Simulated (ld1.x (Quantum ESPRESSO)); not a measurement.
uranium: PAW pseudisation with PBE, fully relativistic reference atom.

* Element: uranium
* Generator: ld1.x (Quantum ESPRESSO) 7.5
* Type: PAW
* Functional: PBE
* Relativity: fully relativistic
* Frozen core: [Xe] 4f14
* Valence charge: 24
* Reference configuration: 5d10 5f3 6s2 6p6 6d1 7s1.5 7p0.5
* Partial waves: 6s (bound): rcut 2.15, rcutus 2.55 bohr; 7s (bound): rcut 2.15, rcutus 2.55 bohr; 6p (bound): rcut 2.35, rcutus 2.65 bohr; 7p (bound): rcut 2.35, rcutus 2.65 bohr; 5d (bound): rcut 1.15, rcutus 1.60 bohr; 6d (bound): rcut 1.15, rcutus 1.60 bohr; 5f (bound): rcut 1.50, rcutus 1.65 bohr; 5f channel at 1.3 Ry: rcut 1.50, rcutus 1.65 bohr
* Local potential: all-electron potential smoothed inside 2.20 bohr (lloc = -1)
* Core correction: a·sin(br)/r model core inside 1.35 bohr
* Augmentation charge: PSQ, radius 1.30 bohr

Open shells are filled in proportion to 2j + 1 (rel_dist='average').

All-electron outer shells of the reference configuration (PBE, scalar-relativistic, ld1.x):

```tsv
shell	level (eV)	outermost node (bohr)	outermost maximum (bohr)
5s	-311.00	0.37	0.63
5p	-207.92	0.41	0.71
5d	-99.69	0.43	0.80
6s	-48.58	0.78	1.35
6p	-23.96	0.89	1.61
7s	-4.68	1.75	3.46
5f	-4.05	0.44	1.05
6d	-2.88	1.07	2.38
7p	-1.49	2.21	4.91
```

Q: Does the generator finish with these settings?

A: Yes, a potential is produced and its reference levels are reproduced.

Q: Tests: 5d10 5f3 6s2 6p6 6d1 7s2 7p0; 5d10 5f3 6s2 6p6 6d1 7s1 7p0; 5d10 5f3 6s2 6p6 6d1 7s0 7p0; 5d10 5f4 6s2 6p6 6d0 7s2 7p0; 5d10 5f3 6s2 6p6 6d0 7s2 7p1; 5d10 5f3 6s2 6p6 6d1 7s1 7p1; 5d10 5f2 6s2 6p6 6d1 7s2 7p0. Which has the largest error in its energy relative to the reference configuration, and how large is it?

A: 5d10 5f2 6s2 6p6 6d1 7s2 7p0, with +16 meV (all-electron minus pseudo) on +6.75 eV.

The ghost test of this file was not conclusive.

Timing: the run behind this needed 4.8 s of wall time on one thread (processor not recorded).
